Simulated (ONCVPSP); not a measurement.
# Configuration tests for Fr (Z = 87) (ONCV)

ONCVPSP 4.0.1 input, shortened (lines: element, Z, core and valence counts, functional; n l f; lmax; l rc ep ncon nbas qcut; lloc lpopt rc5 dvloc0; l nproj debl; icmod fcfact rcfact), PBE, scalar-relativistic:

```
  Fr 87.00   13    2        4      upf
    1    0    2.00
    2    0    2.00
    2    1    6.00
    3    0    2.00
    3    1    6.00
    3    2   10.00
    4    0    2.00
    4    1    6.00
    4    2   10.00
    4    3   14.00
    5    0    2.00
    5    1    6.00
    5    2   10.00
    6    0    2.00
    6    1    6.00
    3
    0    2.05    0.00    4    8    2.50
    1    3.20    0.00    4    9    3.80
    2    2.45    0.08    4    9    4.20
    3    3.35    0.16    4    8    3.70
    4    5    1.60    0.00
    0    2    2.30
    1    3    3.10
    2    1    2.80
    3    3    3.50
    3    2.50    1.75
```

In the d channel the program set the typed energies aside and used 0.050 Ha.

Energies are relative to the spin-unpolarised reference configuration 6s2 6p6; without spin polarisation the order of configurations can differ from experiment.

```csv
valence configuration,charge,ΔE all-electron (eV),error AE − PS (meV)
6s2 6p6 7s1,0,-4.035,-7.8
6s2 6p6 7s0.5,+0.5,-2.501,-2.0
6s2 6p6 7p1,0,-2.429,+3.1
```

What are ΔE and the potential's error for 6s2 6p6 6d0.5 7s0.5?

ΔE = -3.069 eV all-electron; the error (AE − PS) is -3.7 meV.

Levels in the configuration 6s2 6p6 7s1:

```csv
level,all-electron (eV),pseudo (eV)
6s,-28.456,-28.451
6p,-12.208,-12.205
7s,-2.169,-2.158
```

Note: no bound ghost flagged but for a GHOST(-) flag that falls on a real empty level of the atom; GHOST(+) flagged for s at 13.3 eV, p at 151.3 eV, f at 219.4 eV.

The ONCVPSP run behind this took 6.2 s on one thread (processor not recorded).
